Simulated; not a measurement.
`O=C[O][SnH3]` and `CBOC=O` differ in one atom or group.

PBE0-D4/def2-TZVP geometries, multiplicity 1. Each molecule was computed in one conformer, which needn't be the lowest.

Elements past krypton have def2 core potentials.

```tsv
property	`O=C[O][SnH3]`
HOMO energy (PBE/def2-TZVPP) / eV	-6.73
LUMO energy (ωB97M-V/def2-TZVPP) / eV	0.85
HOMO–LUMO gap (PBE0/def2-TZVPP) / eV	7.68
LUMO energy (PBE0/def2-TZVPP) / eV	-0.65
LUMO energy (PBE/def2-TZVPP) / eV	-1.43
HOMO–LUMO gap (ωB97M-V/def2-TZVPP) / eV	11.56
```

Question: Give the same properties after the change, and the shifts. (Estimate.)

Answer: Computed: 
```json
{"property": "HOMO energy (PBE/def2-TZVPP) / eV", "`CBOC=O`": "-6.90", "shift": "-0.17"}
{"property": "LUMO energy (ωB97M-V/def2-TZVPP) / eV", "`CBOC=O`": "1.07", "shift": "0.22"}
{"property": "HOMO–LUMO gap (PBE0/def2-TZVPP) / eV", "`CBOC=O`": "7.49", "shift": "-0.19"}
{"property": "LUMO energy (PBE0/def2-TZVPP) / eV", "`CBOC=O`": "-1.08", "shift": "-0.43"}
{"property": "LUMO energy (PBE/def2-TZVPP) / eV", "`CBOC=O`": "-2.20", "shift": "-0.77"}
{"property": "HOMO–LUMO gap (ωB97M-V/def2-TZVPP) / eV", "`CBOC=O`": "12.08", "shift": "0.52"}
```

With PBE0 the HOMO falls by 0.24 eV and the LUMO falls by 0.43 eV, so the gap narrows by about 0.19 eV. PBE moves the HOMO by -0.17 eV and ωB97M-V by -0.30 eV. The zero-point energy changes by 76.4 kJ/mol with +6 modes.

Positive LUMOs are unbound, so they and the gaps depend on the basis.

Wall-clock times of runs on species here (8 to 10 atoms): PBE0-D4/def2-TZVPP single point (2 runs), 2.3 to 3.9 s each; B97M-V/def2-TZVPP single point (2 runs), 7 to 15 s each; PBE0-D4/def2-TZVP relaxation (2 runs), 38 to 49 s each; PBE0-D4/def2-TZVP vibrational analysis (2 runs), 1.9 to 2.4 min each. They ran on 2 threads of Arm Neoverse V1 or Intel Xeon Platinum 8488C. The hosts were shared, so the times are rough. The program was a development build.
